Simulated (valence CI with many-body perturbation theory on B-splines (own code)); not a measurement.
Hyperfine factors and g values of Mt37+

Computed by valence CI with perturbative core correlation (CI+MBPT): four valence electrons over a frozen Dirac-Fock core [Xe] 4f14, radial functions for each j: 9 s, 9 p, 10 d, 8 f, 5 g, 3 h, 1 i, with the one-electron correlation potential Σ1, the two-electron term Σ2, the three-electron term Σ3, Breit, model QED; selected CI, second order for the rest (own B-spline code, finite nucleus).

The last digits are not significant, and no measured levels were compared; by estimate large intervals hold to a few tenths of a per cent, small ones and those within an open d or f shell to about a per cent. The list stops below the first excitations out of the core. Only levels of the ground parity were solved; by the run's estimate the other parity begins above the list, which can be wrong where configurations are misplaced.

A/g_I is the dipole constant over the nuclear g factor μ/I (μ in nuclear magnetons, uniformly magnetised nucleus), B/Q the quadrupole constant per barn. Both hold the static response of the core; the bare values leave it out. Large factors of s and p1/2 electrons are usually good to 5 to 10 %; those of open d and f shells near neutrality can be off by tens of per cent, and small factors of p3/2, d and f electrons come from cancelling terms and can be off by a factor of two or in sign, in half-filled shells by more. B is blank for J = 1/2, where it vanishes, and for nearly pure S terms. Energies count from the lowest level. Levels with J = 0 are left out.

Levels are named by their leading jj configuration (3d3/2^4 stands for four electrons in 3d with j = 3/2), which in mixed levels can hold well under half, so a name can repeat and another be missing. Letters in brackets count levels of one name in rising energy.

```
                    Level  E (cm⁻¹)      g  A/g_I (MHz)  A/g_I bare  B/Q (MHz/b)  B/Q bare
      (5d3/2^3 5d5/2) J=1    248430  1.497        -8610       -3990         5660      4970
      (5d3/2^3 5d5/2) J=4    280970  1.058        17900       19700        -1770     -2780
      (5d3/2^3 5d5/2) J=2    287740  1.182        10600       13200        25600     23500
      (5d3/2^3 5d5/2) J=3    295110  1.100        15600       17800        19700     17700
(5d3/2^2 5d5/2^2) J=2 [a]    518310  1.338         -592        2550        11800     10900
(5d3/2^2 5d5/2^2) J=4 [a]    528980  1.140        13100       15400       -11500    -11200
(5d3/2^2 5d5/2^2) J=3 [a]    531540  1.197         9050       11600         3720      3300
    (5d3/2^2 5d5/2^2) J=5    543180  1.087        15700       17500        17300     15500
    (5d3/2^2 5d5/2^2) J=6    552930  1.070        17000       18900        22400     20000
    (5d3/2^2 5d5/2^2) J=1    553620  1.040        19800       21800         4150      3630
(5d3/2^2 5d5/2^2) J=3 [b]    560590  1.050        18800       20700         3500      3160
(5d3/2^2 5d5/2^2) J=4 [b]    565220  1.036        18700       20200        -3000     -2340
(5d3/2^2 5d5/2^2) J=2 [b]    567530  1.070        16900       18700        11900     10900
(5d3/2^2 5d5/2^2) J=2 [c]    598360  0.967        23800       25100        -4550     -4420
(5d3/2^2 5d5/2^2) J=4 [c]    610080  1.176        10800       13400        34100     31100
(5d3/2^2 5d5/2^2) J=2 [d]    641290  1.088        16500       18700       -15500    -13900
  (5d3/2 5d5/2^3) J=4 [a]    800240  1.185         9590       12000       -23500    -21800
  (5d3/2 5d5/2^3) J=3 [a]    802070  1.233         5720        8220         4260      4350
  (5d3/2 5d5/2^3) J=1 [a]    814250  1.060        14900       15900         7230      6200
      (5d3/2 5d5/2^3) J=5    820740  1.139        12700       15000       -14600    -13600
      (5d3/2 5d5/2^3) J=6    823620  1.090        15400       17200        29700     27700
  (5d3/2 5d5/2^3) J=2 [a]    837970  1.058        18100       20000        15700     13800
  (5d3/2 5d5/2^3) J=3 [b]    843520  1.088        15600       17500         5390      5670
  (5d3/2 5d5/2^3) J=1 [b]    876480  1.390        -1290        2960       -14700    -13200
  (5d3/2 5d5/2^3) J=3 [c]    878470  1.060        17400       19000        27800     25000
  (5d3/2 5d5/2^3) J=4 [b]    881220  1.055        17600       19200        28400     26500
  (5d3/2 5d5/2^3) J=2 [b]    887370  1.122        13800       16000       -37800    -34400
```

The calculation behind this took 2.1 min of wall time on one thread of Arm Neoverse V2. The host was shared with other jobs, which can slow a run.
